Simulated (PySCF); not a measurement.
Al(H)2(Cl)(HOMe) (CH₆AlClO), SMILES CO.[AlH2][Cl] (of its parts, which are bonded in the computed structure), neutral, multiplicity 1.

Geometry optimised at PBE0-D3(BJ)/def2-SVP.

Two levels are set side by side: TDA-PBE/def2-SVPD (PySCF) and TDA-M06-2X/def2-SVPD (PySCF). Vertical, same geometry. The lowest singlet is HOMO→LUMO 100 % with PBE and HOMO→LUMO 80 % with the other functional; states are paired by order. Differences are taken from unrounded values.

| quantity | TDA-M06-2X |
|---|---|
| lowest singlet excitation (eV) | 6.20 |
| lowest triplet excitation (TDA) (eV) | 5.99 |

What does TDA-PBE give, and how far is it from TDA-M06-2X? (Estimate from the structure and the level; the computed values follow.)


| quantity | TDA-PBE | TDA-PBE minus TDA-M06-2X |
|---|---|---|
| lowest singlet excitation (eV) | 4.90 | -1.29 |
| lowest triplet excitation (TDA) (eV) | 4.80 | -1.20 |

Functionals without exact exchange tend to place singlet excitations lower, as here. Differences between two approximate levels are no errors against the true value.

Rough cost on one machine, each run with all the roots and properties that it gave: TDA-M06-2X against TDA-PBE about 7 times.
